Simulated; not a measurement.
Geometry (Å), basis def2-TZVPD:
```xyz
10

C     -1.98934     0.02581     0.22437
C     -0.78325     0.42045    -0.53686
C      0.51000    -0.08313     0.05906
O      0.62534    -0.74636     1.05442
O      1.57294     0.31085    -0.68218
H     -1.89824    -0.56950     1.11944
H     -2.96566     0.33517    -0.11760
H     -0.81917     0.06992    -1.57791
H     -0.69374     1.51175    -0.63171
H      2.36612    -0.04204    -0.24959
```

Output of a run of the program:

```
Functional definition: BLYP
integrals: 0.14 GiB planned
1145 factors; their error is unknown
mean field: 1.45 GiB planned
mean field evaluation 1: about -7272.8167 eV, gradient 6.0e1 eV
mean field evaluation 2: about -7232.3823 eV, gradient 1.1e2 eV
mean field evaluation 4: about -7285.8380 eV, gradient 1.3e1 eV
mean field evaluation 8: about -7286.3694 eV, gradient 1.3e-1 eV
mean field evaluation 16: about -7286.3285 eV, gradient 7.1e-3 eV
mean field -7286.32850051 eV, -267.7676335428 hartree, gradient 1.2e-5 eV, S^2 0.753203; 0 other end points of the search recorded, 0 dependent functions left out
the calculation of the forces begins
reference -7286.32889217 eV, -267.7676479360 hartree; 20, 19 occupied and 216, 217 virtual orbitals, 1145 factors
Total energy: -7286.32889217 eV, -267.7676479360 hartree
Atom 0 at    -1.989340     0.025813     0.224375 Å, force    -0.050304     0.014261    -0.015063 eV/Å
Atom 1 at    -0.783250     0.420451    -0.536858 Å, force    -0.131871    -0.007601     0.029063 eV/Å
Atom 2 at     0.510004    -0.083128     0.059065 Å, force    -0.335185     0.257820    -0.348436 eV/Å
Atom 3 at     0.625341    -0.746363     1.054418 Å, force     0.099763    -0.656353     0.986931 eV/Å
Atom 4 at     1.572936     0.310848    -0.682182 Å, force     0.227646     0.434929    -0.692926 eV/Å
Atom 5 at    -1.898236    -0.569500     1.119440 Å, force    -0.003252    -0.125749     0.192048 eV/Å
Atom 6 at    -2.965660     0.335169    -0.117603 Å, force    -0.218024     0.061473    -0.064771 eV/Å
Atom 7 at    -0.819170     0.069925    -1.577911 Å, force    -0.025114    -0.043008    -0.246960 eV/Å
Atom 8 at    -0.693741     1.511754    -0.631710 Å, force    -0.000041     0.245208    -0.057818 eV/Å
Atom 9 at     2.366116    -0.042041    -0.249593 Å, force     0.436382    -0.180981     0.217932 eV/Å
Dipole moment:     0.015262     0.199363    -0.305815 e Å
```

Problem. Write an input that produces this run.

Solution. Several could match; the one computed here: 
Input:
```yaml
crystal:
  periodic: [false, false, false]
  atoms:
    - {symbol: C, position_ang: [-1.98934015, 0.02581278, 0.22437496]}
    - {symbol: C, position_ang: [-0.78324997, 0.42045104, -0.53685828]}
    - {symbol: C, position_ang: [0.51000386, -0.08312803, 0.05906458]}
    - {symbol: O, position_ang: [0.62534061, -0.74636294, 1.05441797]}
    - {symbol: O, position_ang: [1.57293551, 0.31084764, -0.68218178]}
    - {symbol: H, position_ang: [-1.89823571, -0.56949993, 1.11944023]}
    - {symbol: H, position_ang: [-2.96565995, 0.33516932, -0.11760314]}
    - {symbol: H, position_ang: [-0.81917032, 0.06992487, -1.57791148]}
    - {symbol: H, position_ang: [-0.69374103, 1.51175390, -0.63171011]}
    - {symbol: H, position_ang: [2.36611558, -0.04204055, -0.24959265]}
basis:
  gaussian:
    orbitals: def2-TZVPD
hamiltonian:
  xc: {name: BLYP}
magnetization: {spin_polarized: true, initial_magnetization: 1}
output: {forces: true}
```
